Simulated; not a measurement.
**Ligand exchange: CH8O2Si2 + C2H8GeO3 → CH8O3Si2 + C2H8GeO2**

Species: CH8O2Si2 `C[SiH](O)O[SiH3]`, singlet; C2H8GeO3 `C[CH2][Ge]([OH])([OH])[OH]`, singlet; CH8O3Si2 `C[SiH](O)O[SiH2]O`, singlet; C2H8GeO2 `C[CH2][GeH]([OH])[OH]`, singlet. The partners trade H for OH: Si–H and Ge–OH bonds give way to Si–OH and Ge–H.

Shapes, held fixed at every level: PBE0-D4/def2-TZVP. Flexible molecules stand in one conformer, not always the lowest. Programs: an electronic-structure code. Electronic energies: no zero-point or thermal term.

(1) Estimate ΔE of this reaction.

Results:

(1) MP2/def2-TZVPP gives ΔE = -53.2 kJ/mol; the levels span -57.1 to -51.7. The median of the levels is -53.9. No measured value is set beside it here. Relativity is left out for Ge. Outer-core shells of Ge are correlated in most correlated rows, in sets that cover them unevenly.

| level | kind | ΔE (kJ/mol) |
| --- | --- | --- |
| HF/def2-TZVPP | Hartree–Fock | -51.7 |
| PBE-D4/def2-TZVPP | GGA | -53.4 |
| B3LYP-D4/def2-TZVPP | global hybrid | -55.0 |
| PBE0-D4/def2-TZVPP | global hybrid | -54.7 |
| wB97M-V/def2-TZVPP | range-separated hybrid | -57.1 |
| wB97X-V/def2-TZVPP | range-separated hybrid | -53.3 |
| B2PLYP/def2-TZVPP | double hybrid | -54.5 |
| MP2/def2-TZVPP | perturbation theory | -53.2 |

Timing: 29 timed runs behind this (inputs of 13 to 14 atoms) took 1.9 s to 3.5 min of wall time each (median 5.5 s), on 2 to 8 threads of AMD EPYC 7R13 or Arm Neoverse V1, plus one NVIDIA H100 GPU for 21 of the runs. The hosts and some GPUs were shared, and the program was a development build.
